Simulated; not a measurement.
Ts I, 117 electrons, occupied as [Rn] 5f14 6d10 7s2 7p5 (a chosen configuration; the ground configuration is not known). Method: Dirac Kohn-Sham, PBEsol, spin-unpolarised, spherical densities, finite nucleus; open shells fill j = l - 1/2 first; Fermi nuclear charge, rms radius 6.13 fm (estimated from 0.836 A^(1/3) + 0.57 fm); computed with a radial shooting solver on a logarithmic mesh with Libxc functionals.

Normalised radial functions P(r) = r R(r) (large component), r in bohr:

r,5f7/2,7p1/2
0.0004298,0.0000,0.0135
0.0005919,0.0000,0.0169
0.0008151,0.0000,0.0211
0.001122,0.0000,0.0263
0.001546,0.0000,0.0326
0.002129,0.0000,0.0406
0.002955,0.0000,0.0509
0.00407,0.0000,0.0632
0.005604,0.0001,0.0777
0.007718,0.0003,0.0929
0.01063,0.0008,0.1051
0.01464,0.0026,0.1071
0.02016,0.0080,0.0872
0.02776,0.0227,0.0342
0.03823,0.0605,-0.0501
0.05264,0.1465,-0.1298
0.07308,0.3182,-0.1284
0.1006,0.5697,0.0062
0.1386,0.7993,0.1744
0.1909,0.7533,0.1391
0.2628,0.1966,-0.1393
0.362,-0.7153,-0.2579
0.4985,-1.3598,0.0759
0.6865,-1.2851,0.3986
0.9453,-0.7480,0.1432
1.302,-0.2724,-0.4548
1.793,-0.0589,-0.7803
2.489,-0.0064,-0.6549
3.427,-0.0003,-0.3503
4.72,0.0000,-0.1204
6.5,0.0000,-0.0244
8.951,0.0000,-0.0025

5f7/2: eigenvalue -132.65 eV, 1 radial node at r = 0.283 bohr, <r> = 0.635 bohr, 90 % of the charge inside 0.945 bohr. 7p1/2: eigenvalue -12.178 eV, 5 radial nodes at r = 0.0319, 0.0996, 0.227, 0.472, 1.02 bohr, <r> = 2.22 bohr, 90 % of the charge inside 3.25 bohr.

Timing: the run behind this took 0.24 s of wall time on one thread (processor not recorded).
